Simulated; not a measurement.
Gas-phase electronic energies from the program, PBE0-D4/def2-TZVP geometries. CCSD(T)/CBS is the MP2 limit (def2-TZVPP, def2-QZVPP) plus CCSD(T) − MP2 in def2-TZVPP, frozen cores. This one scheme is used for every species. Each species was taken in one conformer, which may not be the lowest.

Consider the formal exchange of groups at the Si–O bond: `BO[SiH3]` + `OCN[SiH3]` → `OC([SiH3])N[SiH3]` + `BO`.

`BO[SiH3]`:

```xyz
8

B     1.486    0.257    0.410
O     0.316   -0.395    0.540
Si   -1.134   -0.256   -0.253
H     1.603    1.127   -0.414
H     2.389   -0.057    1.133
H    -1.052    0.810   -1.284
H    -2.172    0.076    0.750
H    -1.436   -1.562   -0.883
```

`OCN[SiH3]`:

```xyz
11

O    -0.409   -2.143   -0.673
C    -0.761   -0.968    0.013
N    -0.139    0.199   -0.537
Si    0.687    1.392    0.386
H     0.552   -2.167   -0.720
H    -1.853   -0.929   -0.045
H    -0.482   -1.030    1.075
H    -0.456    0.424   -1.468
H     1.574    0.693    1.354
H    -0.192    2.307    1.173
H     1.478    2.222   -0.559
```

`OC([SiH3])N[SiH3]`:

```xyz
14

O     0.768    1.872   -0.540
C     0.044    0.662   -0.430
Si   -1.741    1.128    0.045
N     0.636   -0.241    0.521
Si    1.049   -1.878    0.178
H     1.698    1.643   -0.651
H     0.030    0.138   -1.400
H    -2.571   -0.103   -0.026
H    -2.313    2.165   -0.851
H    -1.720    1.623    1.448
H     0.553    0.059    1.482
H     1.796   -1.906   -1.108
H    -0.117   -2.796    0.033
H     1.891   -2.367    1.299
```

`BO`:

Z-matrix (Å, degrees):
```
B
O 1 1.348
H 1 1.196 2 116.8
H 1 1.202 2 120.7 3 -180.0
H 2 0.961 1 113.5 3 180.0
```

```csv
species,CCSD/CBS(def2) energy (Eh)
`BO[SiH3]`,-392.09862
`OCN[SiH3]`,-461.19468
`OC([SiH3])N[SiH3]`,-751.45974
`BO`,-101.79228
```

Problem. Work out ΔE.

Solution. ΔE = (-751.45974) + (-101.79228) − (-392.09862) − (-461.19468) = 0.04128 Eh = +1.12 eV. CCSD(T)/CBS gives +1.08 eV.

Largest T1 diagnostic among the species: 0.014.

In def2-TZVPP, CCSD(T) changes the Hartree–Fock value by −0.31 eV (the triples alone add −0.05 eV) and MP2 changes it by −0.29 eV. The D4 term adds −0.08 eV with B3LYP and −0.04 eV with PBE0; it sums over pairs of atoms, weighted by their polarisabilities, and B3LYP, whose exchange is more repulsive, gets the larger term.

B3LYP here is the variant with VWN-RPA as its local correlation; programs differ in this.

Wall times of runs on species here (5 to 14 atoms): PBE0-D4/def2-TZVPP single point (4 runs), 0.65 to 4.7 s each on 2 to 4 threads; PBE0-D4/def2-TZVP vibrational analysis (3 runs), 13 s to 2.7 min each on 2 to 4 threads; PBE0-D4/def2-TZVP relaxation (4 runs), 3.9 s to 2.4 min each on 2 to 4 threads; MP2/def2-QZVPP single point (3 runs), 4.2 to 37 s each on 4 threads; CCSD(T)/def2-QZVPP single point, 37 s on 2 threads; CCSD(T)/def2-TZVPP single point (4 runs), 2.5 s to 16 min each on 2 to 4 threads. They ran on Arm Neoverse V1 or Arm Neoverse V2 (where recorded). Some hosts were shared, so the times are rough. The program was a development build.
